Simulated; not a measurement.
Harmonic frequencies (cm⁻¹) at PBE0-D4/def2-TZVP from the program: 349, 456, 498, 627, 733, 791, 1000, 1021, 1108, 1179, 1488, 1981, 3041, 3095, 3647.

(1) Which molecule is it?
A. `[BH2][GaH][OH]`
B. `C=[N][AlH2]`
C. `N=[CH][AlH2]`
D. `[CH2]1[NH][AlH]1`

Results:

(1) D.

Wall times of runs on species here: PBE0-D4/def2-TZVP vibrational analysis (4 runs), 42 to 55 s each. They ran on 2 threads of Arm Neoverse V1 or Arm Neoverse V2. Shared hosts; development build.
